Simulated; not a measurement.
The numbers below are computed, except where a source is named.
Correlation energies from several functionals, in hartree. Species: Bi [Hg] 6p3; Ir4+ [Xe] 4f14 5d5; Rf4+ [Rn] 5f14. Code: a radial shooting solver on a logarithmic mesh with Libxc functionals. Model: non-relativistic Kohn-Sham, LDA (Slater exchange, Perdew-Wang correlation), spin-polarised, spherical densities, point nucleus. Every spin shell is full or empty, so the densities are truly spherical. Functionals are evaluated on that one density, not self-consistently.

\begin{tabular}{lrrr}
functional & Bi & Ir4+ & Rf4+ \\ \hline
PW92 & -8.6279 & -7.7156 & -11.043 \\
PZ & -8.6341 & -7.7152 & -11.058 \\
Wigner & -4.4171 & -3.8772 & -5.4703 \\
Chachiyo & -8.5334 & -7.6277 & -10.936 \\
PBEsol & -5.6969 & -5.0437 & -7.3979 \\
LYP & -4.4773 & -3.9845 & -5.6493 \\
P86 & -5.7209 & -5.0553 & -7.4374 \\
PW91 & -5.4594 & -4.8399 & -7.1169 \\
AM05 & -8.1364 & -7.2718 & -10.470 \\
revTPSS & -5.1296 & -4.5339 & -6.6918 \\
r2SCAN & -5.1422 & -4.5460 & -6.7091 \\
B95 & -6.3092 & -5.6041 & -8.3557 \\
\end{tabular}

Run times: 3 timed runs behind this needed 0.38 to 0.48 s of wall time each, on one thread (processor not recorded).
